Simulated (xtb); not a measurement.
IRb (SMILES [Rb][I]), singlet, at a GFN2-xTB geometry (such geometries of metal compounds can be far from the true shape).

The xtb input:
```
$ xtb mol.xyz --gfn 2 --vipea --json

# file mol.xyz
2

Rb    -0.00000000    -0.00000000    -1.91534858
I      0.00000000     0.00000000     1.33713014
```

Q: Give the vertical electron affinity (with the method's empirical shift) at the level GFN2-xTB (xtb).

A: -1.54 eV

Q: What is the computed vertical ionisation energy (with the method's empirical shift) (GFN2-xTB)?

A: 8.48 eV
